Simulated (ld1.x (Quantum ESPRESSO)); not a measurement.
# Pseudopotential generation for Kr (Z = 36): RRKJ, PBEsol, fully relativistic.

ld1.x (Quantum ESPRESSO) 7.5 was run on this input:

```
&input
   title='Kr', zed=36., rel=2, dft='PBESOL', iswitch=3,
   config='[Kr] 4d-2', rel_dist='average',
   nld=5, rlderiv=1.70, eminld=-4.0, emaxld=5.0, deld=0.02
 /
 &inputp
   pseudotype=2, tm=.false., rho0=0.001, lloc=1,
   nlcc=.true., new_core_ps=.true., rcore=1.20,
   file_pseudopw='Kr.UPF', file_wfcaegen='ae.wfc', file_wfcncgen='nc.wfc', file_beta='beta', file_chi='chi'
 /
3
4S  1  0   2.00   0.00  1.35  1.35  0.0
4D  3  2  -2.00   0.40  1.55  1.55  0.0
4P  2  1   6.00   0.00  1.50  1.50  0.0
 &test
   configts(1)='4s2 4p6'
 /
```

Command:

```bash
ld1.x < Kr.in > Kr.out
```

Output (shortened: banner, matrices, multipoles, cross overlaps and the repeated all-electron block are left out):

```
Program LD1 v.7.5
     --------------------------- All-electron run ----------------------------

     Kr
     dirac relativistic calculation

     atomic number is 36.00
     dft =PBESOL   lsd =0 sic =0 latt =0  beta=0.20 tr2=1.0E-14
     Exchange-correlation= PBESOL
                           (   1   4  10   8   0   0   0)
     mesh =1217 r(mesh) = 101.13751 a.u. xmin = -7.00 dx = 0.01250
     1 Ry =  13.60569312 eV, c = 137.03599908

     n l j   nl                  e(Ry)          e(Ha)          e(eV)
     Spin orbit split results
     1 0 0.5 1S 1( 2.00)     -1039.4914      -519.7457    -14143.0004
     2 0 0.5 2S 1( 2.00)      -136.8695       -68.4347     -1862.2039
     2 1 0.5 2P 1( 2.00)      -123.7157       -61.8578     -1683.2375
     2 1 1.5 2P 1( 4.00)      -119.7638       -59.8819     -1629.4695
     3 0 0.5 3S 1( 2.00)       -19.3589        -9.6794      -263.3906
     3 1 0.5 3P 1( 2.00)       -14.7162        -7.3581      -200.2239
     3 1 1.5 3P 1( 4.00)       -14.1344        -7.0672      -192.3086
     4 0 0.5 4S 1( 2.00)        -1.6930        -0.8465       -23.0340
     4 1 0.5 4P 1( 2.00)        -0.7109        -0.3555        -9.6728
     4 1 1.5 4P 1( 4.00)        -0.6638        -0.3319        -9.0315
     3 2 1.5 3D 1( 4.00)        -6.0368        -3.0184       -82.1349
     3 2 2.5 3D 1( 6.00)        -5.9411        -2.9705       -80.8323
     Averaged results
     1 0     1S 1( 2.00)     -1039.4914      -519.7457    -14143.0004
     2 0     2S 1( 2.00)      -136.8695       -68.4347     -1862.2039
     2 1     2P 1( 6.00)      -121.0811       -60.5405     -1647.3922
     3 0     3S 1( 2.00)       -19.3589        -9.6794      -263.3906
     3 1     3P 1( 6.00)       -14.3283        -7.1642      -194.9471
     4 0     4S 1( 2.00)        -1.6930        -0.8465       -23.0340
     4 1     4P 1( 6.00)        -0.6795        -0.3398        -9.2452
     3 2     3D 1(10.00)        -5.9794        -2.9897       -81.3533

     final scf error:  5.7E-15 reached in  39 iterations

     Etot =   -5577.388329 Ry,   -2788.694165 Ha,  -75884.234034 eV

     Ekin =    5727.064935 Ry,    2863.532468 Ha,   77920.688003 eV
     Encl =  -13480.366949 Ry,   -6740.183474 Ha, -183409.735889 eV
     Eh   =    2365.478674 Ry,    1182.739337 Ha,   32183.976933 eV
     Exc  =    -189.564990 Ry,     -94.782495 Ha,   -2579.163081 eV

     normalization and overlap integrals

     s(1S/1S) =  1.000000  <r> =   0.0415  <r2> =    0.0023  r(max) =   0.0271
     s(2S/2S) =  1.000000  <r> =   0.1833  <r2> =    0.0397  r(max) =   0.1540
     s(2P/2P) =  1.000000  <r> =   0.1574  <r2> =    0.0304  r(max) =   0.1214
     s(2P/2P) =  1.000000  <r> =   0.1614  <r2> =    0.0318  r(max) =   0.1245
     s(3S/3S) =  1.000000  <r> =   0.5306  <r2> =    0.3238  r(max) =   0.4684
     s(3P/3P) =  1.000000  <r> =   0.5338  <r2> =    0.3337  r(max) =   0.4568
     s(3P/3P) =  1.000000  <r> =   0.5443  <r2> =    0.3468  r(max) =   0.4684
     s(4S/4S) =  1.000000  <r> =   1.5717  <r2> =    2.8343  r(max) =   1.3384
     s(4P/4P) =  1.000000  <r> =   1.9113  <r2> =    4.3004  r(max) =   1.5357
     s(4P/4P) =  1.000000  <r> =   1.9595  <r2> =    4.5251  r(max) =   1.5550
     s(3D/3D) =  1.000000  <r> =   0.5538  <r2> =    0.3782  r(max) =   0.4082
     s(3D/3D) =  1.000000  <r> =   0.5577  <r2> =    0.3835  r(max) =   0.4133

     ------------------------ End of All-electron run ------------------------

     --------------------- Generating NC pseudopotential ---------------------

      Generating local pot.: lloc=1, j= 0.50, matching radius rcloc =   1.5000

      Generating local pot.: lloc=1, j= 1.50, matching radius rcloc =   1.5000

      Computing core charge for nlcc:

       r > 1.21 : true rho core
      Core charge pseudized with two Bessel functions
      Integrated core pseudo-charge :   6.86

     Fully relativistic calculation: |psi|^2

     Wfc 4S LC norm =  0.99986914 SC norm =  0.00012487 missing  0.00000600

      Wfc   4S  rcut= 1.338  Estimated cut-off energy=       24.79 Ry
      Using 4 Bessel functions for this wfc, rho(0) = 0.001
      This function has    0 nodes for 0 < r <    1.338

      Wfc   4D  rcut= 1.555  Estimated cut-off energy=       92.67 Ry
      This function has    0 nodes for 0 < r <    1.555

      Wfc   4D  rcut= 1.555  Estimated cut-off energy=       92.63 Ry
      This function has    0 nodes for 0 < r <    1.555

     ------------------- End of pseudopotential generation -------------------

     Computing logarithmic derivative in   1.70788
     Computing logarithmic derivative in   1.70788
     Computing the partial wave expansion
     R is outside the sphere for l=    0 j= 0.50
       no projector for channel:   1
       no projector for channel:   1
     R is outside the sphere for l=    2 j= 1.50
     R is outside the sphere for l=    2 j= 2.50

     ---------------------- Testing the pseudopotential ----------------------

     Kr
     dirac relativistic calculation

     atomic number is 36.00   valence charge is  8.00
     dft =PBESOL   lsd =0 sic =0 latt =0  beta=0.20 tr2=1.0E-14
     mesh =1217 r(mesh) = 101.13751 xmin = -7.00 dx = 0.01250

     n l  j  nl             e AE (Ry)       e PS (Ry)    De AE-PS (Ry)
     1 0 0.5 4S   1( 2.00)       -1.69296       -1.69298        0.00001
     2 1 0.5 4P   1( 2.00)       -0.71093       -0.67908       -0.03185  !
     2 1 1.5 4P   1( 4.00)       -0.66380       -0.67908        0.01528  !

     eps = 4.8E-15  iter = 16

     Etot =   -5577.388329 Ry,   -2788.694165 Ha,  -75884.234034 eV
     Etotps =   -49.967141 Ry,     -24.983571 Ha,    -679.837591 eV

     Ekin =      11.698146 Ry,       5.849073 Ha,     159.161387 eV
     Encl =     -72.543794 Ry,     -36.271897 Ha,    -987.008598 eV
     Ehrt =      31.251536 Ry,      15.625768 Ha,     425.198810 eV
     Ecxc =     -20.295524 Ry,     -10.147762 Ha,    -276.134665 eV
     (Ecc =     -12.888932 Ry,      -6.444466 Ha,    -175.362851 eV)
     Epseu=      -0.077506 Ry,      -0.038753 Ha,      -1.054525 eV

     ---------------------- End of pseudopotential test ----------------------
```

Note: ghost states, extra bound levels that the all-electron valence spectrum of the same l lacks: s at -766.3 eV, d5/2 at -425.1 eV, d3/2 at -301.4 eV. A true bound ghost makes a file unfit for plane-wave use. The potential misses its own reference levels by up to 0.4 eV.

Generation and configuration tests took about 2 s on one core of a shared server CPU.

Transferability test of the new file with ld1.x, input:

```
&input
   title='Kr', zed=36., rel=2, dft='PBESOL', iswitch=2,
   config='[Kr] 4d-2', rel_dist='average'
 /
 &test
   file_pseudo='Kr.UPF', nconf=7,
   configts(1)='4s2 4p6',
   configts(2)='4s2 4p5',
   configts(3)='4s2 4p4',
   configts(4)='4s2 4p3',
   configts(5)='4s1 4p6',
   configts(6)='4s2 4p5.5',
   configts(7)='4s2 4p2'
 /
```

```bash
ld1.x < Kr.test.in > Kr.test.out
```

Pseudopotential blocks of its output, shortened (energy terms left out):

```
     ---------------------- Testing the pseudopotential ----------------------

     n l  j  nl             e AE (Ry)       e PS (Ry)    De AE-PS (Ry)
     1 0 0.5 4S   1( 2.00)       -1.69296       -1.69298        0.00001
     2 1 0.5 4P   1( 2.00)       -0.71093       -0.67908       -0.03185  !
     2 1 1.5 4P   1( 4.00)       -0.66380       -0.67908        0.01528  !

     eps = 5.7E-15  iter = 19

     Etot =   -5577.388329 Ry,   -2788.694165 Ha,  -75884.234034 eV
     Etotps =   -49.967139 Ry,     -24.983570 Ha,    -679.837565 eV

     ---------------------- End of pseudopotential test ----------------------

          ---------------------- Testing the pseudopotential ----------------------

     n l  j  nl             e AE (Ry)       e PS (Ry)    De AE-PS (Ry)
     1 0 0.5 4S   1( 2.00)       -2.49670       -2.49654       -0.00017
     2 1 0.5 4P   1( 1.67)       -1.47230       -1.43633       -0.03597  !
     2 1 1.5 4P   1( 3.33)       -1.41918       -1.43633        0.01715  !

     eps = 9.5E-16  iter = 16

     Etot =   -5576.337973 Ry,   -2788.168986 Ha,  -75869.943208 eV
     Etotps =   -48.917271 Ry,     -24.458636 Ha,    -665.553384 eV
     dEtot_ae =       1.050356 Ry
     dEtot_ps =       1.049868 Ry,   Delta E=       0.000488 Ry

     ---------------------- End of pseudopotential test ----------------------

          ---------------------- Testing the pseudopotential ----------------------

     n l  j  nl             e AE (Ry)       e PS (Ry)    De AE-PS (Ry)
     1 0 0.5 4S   1( 2.00)       -3.38633       -3.38611       -0.00022
     2 1 0.5 4P   1( 1.33)       -2.31727       -2.27708       -0.04019  !
     2 1 1.5 4P   1( 2.67)       -2.25783       -2.27708        0.01925  !

     eps = 7.2E-15  iter = 10

     Etot =   -5574.486876 Ry,   -2787.243438 Ha,  -75844.757753 eV
     Etotps =   -47.066766 Ry,     -23.533383 Ha,    -640.375979 eV
     dEtot_ae =       2.901453 Ry
     dEtot_ps =       2.900373 Ry,   Delta E=       0.001080 Ry

     ---------------------- End of pseudopotential test ----------------------

          ---------------------- Testing the pseudopotential ----------------------

     n l  j  nl             e AE (Ry)       e PS (Ry)    De AE-PS (Ry)
     1 0 0.5 4S   1( 2.00)       -4.34461       -4.34486        0.00026
     2 1 0.5 4P   1( 1.00)       -3.23006       -3.18606       -0.04400  !
     2 1 1.5 4P   1( 2.00)       -3.16397       -3.18606        0.02209  !

     eps = 1.0E-16  iter =  9

     Etot =   -5571.760175 Ry,   -2785.880088 Ha,  -75807.659098 eV
     Etotps =   -44.340403 Ry,     -22.170202 Ha,    -603.281919 eV
     dEtot_ae =       5.628154 Ry
     dEtot_ps =       5.626736 Ry,   Delta E=       0.001418 Ry

     ---------------------- End of pseudopotential test ----------------------

          ---------------------- Testing the pseudopotential ----------------------

     n l  j  nl             e AE (Ry)       e PS (Ry)    De AE-PS (Ry)
     1 0 0.5 4S   1( 1.00)       -2.55481       -2.55468       -0.00013
     2 1 0.5 4P   1( 2.00)       -1.52015       -1.48317       -0.03697  !
     2 1 1.5 4P   1( 4.00)       -1.46565       -1.48317        0.01752  !

     eps = 5.4E-15  iter = 12

     Etot =   -5575.272526 Ry,   -2787.636263 Ha,  -75855.447067 eV
     Etotps =   -47.851368 Ry,     -23.925684 Ha,    -651.051027 eV
     dEtot_ae =       2.115803 Ry
     dEtot_ps =       2.115771 Ry,   Delta E=       0.000032 Ry

     ---------------------- End of pseudopotential test ----------------------

          ---------------------- Testing the pseudopotential ----------------------

     n l  j  nl             e AE (Ry)       e PS (Ry)    De AE-PS (Ry)
     1 0 0.5 4S   1( 2.00)       -2.08261       -2.08254       -0.00007
     2 1 0.5 4P   1( 1.83)       -1.07982       -1.04595       -0.03387  !
     2 1 1.5 4P   1( 3.67)       -1.02974       -1.04595        0.01621  !

     eps = 6.4E-15  iter = 20

     Etot =   -5576.957893 Ry,   -2788.478947 Ha,  -75878.377652 eV
     Etotps =   -49.536934 Ry,     -24.768467 Ha,    -673.984320 eV
     dEtot_ae =       0.430436 Ry
     dEtot_ps =       0.430206 Ry,   Delta E=       0.000231 Ry

     ---------------------- End of pseudopotential test ----------------------

          ---------------------- Testing the pseudopotential ----------------------

     n l  j  nl             e AE (Ry)       e PS (Ry)    De AE-PS (Ry)
     1 0 0.5 4S   1( 2.00)       -5.35982       -5.36170        0.00188
     2 1 0.5 4P   1( 0.67)       -4.19956       -4.15294       -0.04661  !
     2 1 1.5 4P   1( 1.33)       -4.12649       -4.15294        0.02646  !

     eps = 3.6E-17  iter =  9

     Etot =   -5568.096035 Ry,   -2784.048018 Ha,  -75757.805935 eV
     Etotps =   -40.675352 Ry,     -20.337676 Ha,    -553.416360 eV
     dEtot_ae =       9.292294 Ry
     dEtot_ps =       9.291787 Ry,   Delta E=       0.000507 Ry

     ---------------------- End of pseudopotential test ----------------------
```
